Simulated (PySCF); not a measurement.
## Electronic absorption of C5H12BOP

C5H12BOP.
SMILES: `[BH3-][PH+]1CCC(=O)CC1`

Theory: PySCF, TDDFT PBE0/def2-SVPD, vertical, gas phase, core orbitals frozen in the response. Isolated species at its PBE0-D3(BJ)/def2-SVP geometry (one conformer only).

Q: Predict the UV-vis stick spectrum at this level.

A: 

```
state  E (eV)  λ (nm)       f  |μ| (D)  main configurations (H = HOMO, L = LUMO)
   S1    4.26   290.8  0.0001     0.09                                 H→L (96%)
   S2    6.29   197.2  0.0031     0.36                  H-1→L (84%), H-3→L (10%)
   S3    6.29   197.0  0.0084     0.59     H-3→L (63%), H-2→L (22%), H-1→L (14%)
   S4    6.42   193.0  0.0019     0.28                  H-2→L (74%), H-3→L (26%)
   S5    6.93   179.0  0.0080     0.55                               H→L+1 (92%)
   S6    7.33   169.2  0.0013     0.21                               H→L+2 (99%)
   S7    7.39   167.7  0.0045     0.40                  H-4→L (53%), H→L+3 (38%)
   S8    7.44   166.6  0.0034     0.35                  H→L+3 (57%), H-4→L (34%)
   S9    7.61   162.9  0.0088     0.55                  H→L+4 (75%), H→L+6 (13%)
  S10    7.65   162.0  0.0007     0.15                             H-1→L+1 (68%)
```

Triplets, Tamm–Dancoff:

| state | E (eV) | λ (nm) | main configurations (H = HOMO, L = LUMO) |
| --- | --- | --- | --- |
| T1 | 3.65 | 339.5 | H→L (94%) |
| T2 | 5.85 | 212.0 | H-6→L (46%), H-5→L (23%), H-3→L (13%) |
| T3 | 6.25 | 198.3 | H-1→L (95%) |
| T4 | 6.29 | 197.1 | H-3→L (73%), H-5→L (8%) |

The lowest singlet comes at 291 nm (411 kJ/mol) in the ultraviolet; it is dark (f under 0.0005); its leading configuration is HOMO→LUMO (96%). The largest oscillator strength of a single state is 0.0088. S2/S3 lie within about 0.01 eV of each other. Löwdin shares by element: HOMO oxygen 58%, carbon 32% or more; LUMO carbon 46% or more, oxygen 31% (atoms not listed hold the other 23%). The listed states span 3.39 eV, and the widest gap between neighbours is 2.02 eV (S1 to S2). The oscillator strengths of these states sum to 0.040; summed over the whole spectrum of an exact calculation they would give the number of electrons, 70 (Thomas–Reiche–Kuhn). Orbital energies (eV): HOMO-3 -8.49, HOMO-2 -8.41, HOMO-1 -8.34, HOMO -7.75, LUMO -1.24, LUMO+1 0.31, LUMO+2 0.53. The vertical ionisation energy (ΔSCF) is 9.67 eV, 2.02 eV above S10. Only the lowest 10 singlets were computed, as vertical energies without vibronic structure.

The TDDFT PBE0/def2-SVPD run behind this (20 atoms in its input) took 9.2 min of wall time on one thread of Arm Neoverse V2, with a peak memory of 1.2 GiB. The host was shared, so the time is rough.
